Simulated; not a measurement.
Reaction (ligand exchange at a B–C bond): `ClB[CH2][SnH3]` + NH₃ → `NBCl` + `[CH3][SnH3]`

Isolated molecules relaxed with PBE0-D4/def2-TZVP; ΔE leaves out vibrations. CCSD(T)/CBS is the MP2 limit (def2-TZVPP, def2-QZVPP) plus CCSD(T) − MP2 in def2-TZVPP, frozen cores. This one scheme is used for every species. DFT in def2-TZVPP. Elements past krypton have def2 core potentials. For Sn outer-core shells are correlated without core-valence functions, which leaves a few kJ/mol of doubt a bond. One conformer a species, not always the lowest.

`ClB[CH2][SnH3]`:

Z-matrix (Å, degrees):
```
C
B 1 1.520
Sn 1 2.184 2 104.4
H 1 1.091 2 116.5 3 114.1
H 1 1.091 2 114.8 3 -112.9
Cl 2 1.762 1 120.9 3 -89.2
H 2 1.194 1 123.1 3 86.8
H 3 1.706 1 106.5 2 -168.6
H 3 1.703 1 108.9 2 72.0
H 3 1.705 1 110.3 2 -49.4
```

NH₃:

Z-matrix (Å, degrees):
```
N
H 1 1.013
H 1 1.013 2 107.1
H 1 1.013 2 107.1 3 -114.5
```

`NBCl`:

```xyz
6

N     0.708    0.157   -0.244
B    -0.541   -0.035    0.317
Cl   -1.714   -1.083   -0.491
H     1.402    0.745    0.184
H     0.996   -0.274   -1.106
H    -0.851    0.490    1.340
```

`[CH3][SnH3]`:

Z-matrix (Å, degrees):
```
C
Sn 1 2.140
H 1 1.090 2 110.0
H 1 1.090 2 110.0 3 -120.0
H 1 1.090 2 110.0 3 120.0
H 2 1.709 1 110.1 3 -59.7
H 2 1.709 1 110.1 3 -179.7
H 2 1.709 1 110.1 3 60.3
```

```
          level  ΔE (kJ/mol)
         PBE-D4       -101.0
        PBE0-D4       -102.1
        ωB97X-V       -105.7
        ωB97M-V       -105.1
         r2SCAN       -104.9
           PBE0       -106.2
  HF/def2-TZVPP       -115.7
CCSD/def2-TZVPP       -103.3
```

Problem. What does CCSD(T)/CBS give? (Estimate.)

Solution. The program gave: -98.2 kJ/mol. The listed levels differ from it by -2.8, -3.9, -7.5, -6.9, -6.7, -8.0, -17.5, -5.1 kJ/mol.

Largest T1 diagnostic among the species: 0.012.

The D4 term adds +7.2 kJ/mol with B3LYP and +4.1 kJ/mol with PBE0; it sums over pairs of atoms, weighted by their polarisabilities, and B3LYP, whose exchange is more repulsive, gets the larger term. In def2-TZVPP, CCSD(T) changes the Hartree–Fock value by +14.7 kJ/mol (the triples alone add +2.3 kJ/mol) and MP2 changes it by +16.8 kJ/mol.

B3LYP here is the variant with VWN-RPA as its local correlation; programs differ in this.

CCSD(T)/CBS has its own doubt, a few kJ/mol and more with outer-core shells, so smaller differences from it don't rank the levels.

Wall times of runs on species here (4 to 10 atoms): PBE-D4/def2-TZVPP single point (4 runs), 0.9 to 2.8 s each on 2 to 4 threads; B97M-V/def2-TZVPP single point (3 runs), 1.2 to 8.5 s each on 2 threads; wB97M-V/def2-TZVPP single point (4 runs), 1.9 to 12 s each on 2 to 4 threads; CCSD(T)/def2-QZVPP single point, 10 s on 2 threads; MP2/def2-QZVPP single point (3 runs), 4.7 to 18 s each on 2 to 4 threads; PBE0-D4/def2-TZVP vibrational analysis (3 runs), 7.5 to 80 s each on 2 threads. They ran on AMD EPYC 7R13 or Arm Neoverse V1 (where recorded). Some hosts were shared, and the program was a development build.
